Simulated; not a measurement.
Values are calculated unless marked as measured or tabulated.
Ionisation ladder of neptunium, from Np LXVII to Np LXXXVIII. Each ion is in the ground configuration listed by NIST, and IE = E(next ion) - E(this ion). Code: a radial shooting solver on a logarithmic mesh with Libxc functionals. Model: Dirac Kohn-Sham, PBE, spin-unpolarised, spherical densities, finite nucleus; open shells fill j = l - 1/2 first; Fermi nuclear charge, rms radius 5.7436 fm.

species      configuration  IE, Delta-SCF (eV)  -e(HOMO) (eV)   HOMO  IE, NIST (eV)    kind  error (eV)
Np LXVII          [Ar] 3d9              7784.1         7697.2  3d5/2           7770  theory       +14.1
Np LXVIII         [Ar] 3d8              7958.9         7871.3  3d5/2           7950  theory        +8.9
Np LXIX           [Ar] 3d7              8135.1         8046.8  3d5/2           8130  theory        +5.1
Np LXX            [Ar] 3d6              8312.7         8223.7  3d5/2           8310  theory        +2.7
Np LXXI           [Ar] 3d5              8491.6         8401.9  3d5/2           8480  theory       +11.6
Np LXXII          [Ar] 3d4              8896.7         8803.1  3d3/2           8890  theory        +6.7
Np LXXIII         [Ar] 3d3              9084.9         8990.6  3d3/2           9070  theory       +14.9
Np LXXIV          [Ar] 3d2              9274.3         9179.4  3d3/2           9270  theory        +4.3
Np LXXV           [Ar] 3d1              9465.1         9369.5  3d3/2           9450  theory       +15.1
Np LXXVI              [Ar]              9989.0         9907.6  3p3/2           9970  theory       +19.0
Np LXXVII     [Ne] 3s2 3p5             10152.1        10070.5  3p3/2          10130  theory       +22.1
Np LXXVIII    [Ne] 3s2 3p4             10315.4        10233.7  3p3/2          10300  theory       +15.4
Np LXXIX      [Ne] 3s2 3p3             10478.9        10397.2  3p3/2          10470  theory        +8.9
Np LXXX       [Ne] 3s2 3p2             11780.6        11688.6  3p1/2          11730  theory       +50.6
Np LXXXI      [Ne] 3s2 3p1             11964.6        11872.7  3p1/2          11930  theory       +34.6
Np LXXXII         [Ne] 3s2             12367.6        12283.7  3s1/2          12320  theory       +47.6
Np LXXXIII        [Ne] 3s1             12535.6        12451.4  3s1/2          12500  theory       +35.6
Np LXXXIV             [Ne]               25930          25713  2p3/2          25870  theory       +60.0
Np LXXXV      [He] 2s2 2p5               26365          26147  2p3/2          26300  theory       +65.2
Np LXXXVI     [He] 2s2 2p4               26802          26583  2p3/2          26770  theory       +31.8
Np LXXXVII    [He] 2s2 2p3               27239          27020  2p3/2          27210  theory       +29.1
Np LXXXVIII   [He] 2s2 2p2               32070          31800  2p1/2          31910  theory      +160.1

Reference values: NIST Atomic Spectra Database (exp. = measured, semi-emp. = semi-empirical, theory = theoretical value adopted there). The ionisation energy per charge of the ion left behind rises most, in proportion, at Np LXXXIV ([Ne]), from 151.03 to 308.69 eV. Spin polarisation and multiplet splitting are left out, so open shells lie too high by an amount that depends on their filling.

Beside tabulated values, note that spin-unpolarised runs miss the spin-polarisation part of the exchange energy of open shells.

Time and hardware: 23 timed runs behind this took 0.03 to 0.08 s of wall time each (median 0.06 s), on one thread (processor not recorded).
